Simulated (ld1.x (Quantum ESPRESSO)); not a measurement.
## einsteinium (Es): excitation energies, all-electron against TM

```json
{
 "Element": "einsteinium (Es)",
 "Generator": "ld1.x (Quantum ESPRESSO) 7.5",
 "Type": "norm-conserving Troullier–Martins (Kleinman–Bylander form)",
 "Functional": "BP86",
 "Relativity": "fully relativistic",
 "Frozen core": "[Rn]",
 "Valence charge": "13",
 "Reference configuration": "5f10 6d0 7s0 7p0 (charge +3)",
 "Partial waves": "7s (bound, empty): rc 2.25 bohr; 7p (bound, empty): rc 2.75 bohr; 6d (bound, empty): rc 3.00 bohr; 5f (bound): rc 1.20 bohr",
 "Local potential": "all-electron potential smoothed inside 1.55 bohr (lloc = -1)",
 "Core correction": "a·sin(br)/r model core inside 0.75 bohr"
}
```

Open shells are filled in proportion to 2j + 1 (rel_dist='average').

Energies are relative to the spin-unpolarised reference configuration 5f10 6d0 7s0 7p0; without spin polarisation the order of configurations can differ from experiment. Not all tests gave a result: 1 of 7 tests not solved or not reliable. The frozen-core shift is the all-electron ΔE with the core orbitals held at their reference shape minus the fully relaxed ΔE.

| valence configuration | charge | ΔE all-electron (eV) | error AE − PS (meV) | frozen-core shift (meV) |
| --- | --- | --- | --- | --- |
| 5f11 6d0 7s2 7p0 | 0 | -45.525 | -10909 | n/a |
| 5f9 6d0 7s0 7p0 | +4 | 41.653 | -891 | +877 |
| 5f11 6d1 7s1 7p0 | 0 | -42.141 | -5302 | n/a |
| 5f10 6d1 7s1 7p0 | +1 | -32.501 | -85 | +209 |
| 5f11 6d0 7s1.5 7p0 | +0.5 | -42.771 | -9509 | n/a |

What are ΔE and the potential's error for 5f11 6d0 7s0 7p0?

ΔE = -26.106 eV all-electron; the error (AE − PS) is -668 meV.

These tests converged, but a pseudo level misses the all-electron one widely, so the file describes the atom poorly there or has found another state: 5f11 6d0 7s2 7p0: 5f by 5.5 eV (a node warning on the way); 5f9 6d0 7s0 7p0: empty 7s by 8.2 eV (a node warning on the way); 5f11 6d1 7s1 7p0: 7s by 2.9 eV; 5f11 6d0 7s1.5 7p0: 5f by 4.0 eV.

Note: ghost states, extra bound levels that the all-electron valence spectrum of the same l lacks: s at -145.6 eV, p1/2 at -95.4 eV, p3/2 at -62.6 eV, s at -22.6 eV. A true bound ghost makes a file unfit for plane-wave use.

Time and hardware: the run behind this took 6.3 s on one thread (processor not recorded).
